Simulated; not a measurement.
A nudged elastic band was laid between two geometries of C₂H₉FOSi₂ (15 atoms, charge 0, multiplicity 1).

These are results of RKS PBE0-D4/def2-SVP, not measurements.

```yaml
movable_images: 7
climbing_image: yes
spring: 5.0 eV/Å²
optimiser: quadratic models (default)
start_path: IDPP
force_threshold: 0.05 eV/Å
iteration_limit: 50
end_points: relaxed
```

First end point:

```xyz
15
Properties=species:S:1:pos:R:3
O -0.896 -1.859 -0.570
C 0.299 -1.771 0.174
Si 1.250 -0.281 -0.519
C -0.013 1.122 -0.728
F 0.624 2.236 -1.288
Si -0.901 1.671 0.859
H -1.415 -2.601 -0.242
H 0.922 -2.685 0.099
H 0.113 -1.605 1.256
H 1.855 -0.596 -1.847
H 2.333 0.120 0.430
H -0.781 0.757 -1.436
H -1.844 2.787 0.551
H -1.663 0.514 1.422
H 0.096 2.140 1.868
```

Last end point:

```xyz
15
Properties=species:S:1:pos:R:3
O 0.915 -2.839 -0.220
C 0.053 -1.741 -0.042
Si 0.931 -0.215 -0.750
C -0.237 1.291 -0.658
F 0.443 2.392 -1.193
Si -0.841 1.760 1.081
H 0.500 -3.623 0.153
H -0.187 -1.555 1.026
H -0.920 -1.872 -0.560
H 1.301 -0.450 -2.176
H 2.160 0.086 0.041
H -1.124 1.094 -1.291
H -1.654 3.010 1.020
H -1.685 0.642 1.610
H 0.324 1.967 1.989
```

**Question.** What changes between the two ends?

**Answer.** No bond is made or broken. The dihedral O1–C2–Si3–C4 goes from 45 to 176°.

**Question.** What energy profile does the band end with?

**Answer.** It converged. The highest image is number 5 of 0 to 8, 3.7 kcal/mol above the first end and 1.7 kcal/mol above the last; the last end lies 2.0 kcal/mol above the first. A vibrational analysis at the climbing image gives one clearly imaginary mode, 90i cm⁻¹: a first-order saddle point.

| image | path coordinate (Å) | energy (kcal/mol) | dihedral O1–C2–Si3–C4 (°) |
| --- | --- | --- | --- |
| 0 | 0.00 | 0.0 | 45 |
| 1 | 0.64 | 0.2 | 54 |
| 2 | 1.27 | 0.9 | 68 |
| 3 | 1.91 | 2.0 | 85 |
| 4 | 2.54 | 3.2 | 103 |
| 5 | 3.18 | 3.7 | 121 |
| 6 | 3.87 | 3.2 | 140 |
| 7 | 4.56 | 2.4 | 159 |
| 8 | 5.25 | 2.0 | 176 |

**Question.** What is the geometry of the highest image?

**Answer.** 
```xyz
15
Properties=species:S:1:pos:R:3
O 0.071 -2.754 -1.002
C 0.127 -1.770 0.005
Si 0.980 -0.216 -0.705
C -0.209 1.267 -0.587
F 0.410 2.374 -1.182
Si -0.723 1.772 1.172
H -0.346 -3.539 -0.634
H 0.694 -2.104 0.899
H -0.881 -1.488 0.374
H 1.344 -0.433 -2.135
H 2.211 0.123 0.074
H -1.122 1.027 -1.165
H -1.595 2.982 1.121
H -1.474 0.643 1.804
H 0.491 2.066 1.988
```

**Question.** What are the harmonic wavenumbers there?

**Answer.** 90i, 58, 104, 142, 181, 231, 272, 294, 315, 505, 523, 613, 624, 695, 750, 783, 840, 869, 918, 936, 938, 942, 1053, 1075, 1118, 1193, 1239, 1288, 1375, 1484, 2223, 2226, 2244, 2249, 2255, 2980, 3026, 3042, 3873 cm⁻¹.

Time of the run: 3.4 min on 2 threads of Arm Neoverse V2, on a shared host, peak memory 0.36 GiB.
